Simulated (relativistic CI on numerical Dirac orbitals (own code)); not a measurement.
# Slater and spin-orbit integrals, Ds57+

Computed by Dirac-Coulomb-Breit CI, KLI orbitals optimised for each configuration, QED by a radiative potential, unscaled Slater integrals (own radial code, finite nucleus).

Slater integrals F^k, G^k are unscaled and averaged over j, outside the closed core [Ar] 3d10 4p6 4d10; ζ comes from projecting the Hamiltonian with its Breit term on Σ l·s of the shell.

- 4s2 4f7: F^2(4f,4f) = 451500, F^4(4f,4f) = 296390, F^6(4f,4f) = 217450, ζ(4f) = 87690 cm⁻¹; <r>(4f) = 0.2361, <r^2>(4f) = 0.06323 (bohr units).
- 4s2 4f6 5s: F^2(4f,4f) = 453790, F^4(4f,4f) = 297980, F^6(4f,4f) = 218650, ζ(4f) = 88737, G^3(4f,5s) = 63195 cm⁻¹; <r>(4f) = 0.2351, <r^2>(4f) = 0.06267, <r>(5s) = 0.409, <r^2>(5s) = 0.1873 (bohr units).
- 4s2 4f5 5s2: F^2(4f,4f) = 456210, F^4(4f,4f) = 299660, F^6(4f,4f) = 219910, ζ(4f) = 89792 cm⁻¹; <r>(4f) = 0.234, <r^2>(4f) = 0.06208 (bohr units).

Averages of the first 6 configurations, taken without configuration mixing, which lowers the lowest level and can move excited configurations by several eV; other configurations of the list can lie among them:

```json
{"Configuration": "4s2 4f7", "Parity": "odd", "States": "3432", "Average energy above the lowest level (eV)": "128.4"}
{"Configuration": "4s2 4f6 5s", "Parity": "even", "States": "6006", "Average energy above the lowest level (eV)": "712.3"}
{"Configuration": "4s2 4f5 5s2", "Parity": "odd", "States": "2002", "Average energy above the lowest level (eV)": "1314.9"}
{"Configuration": "4s 4f8", "Parity": "even", "States": "6006", "Average energy above the lowest level (eV)": "2042.5"}
{"Configuration": "4f9", "Parity": "odd", "States": "2002", "Average energy above the lowest level (eV)": "3961.5"}
{"Configuration": "4f7 5s2", "Parity": "odd", "States": "3432", "Average energy above the lowest level (eV)": "5152.6"}
```

Time and hardware: the calculation behind this needed 0.84 s (wall time) on one thread (processor not recorded).
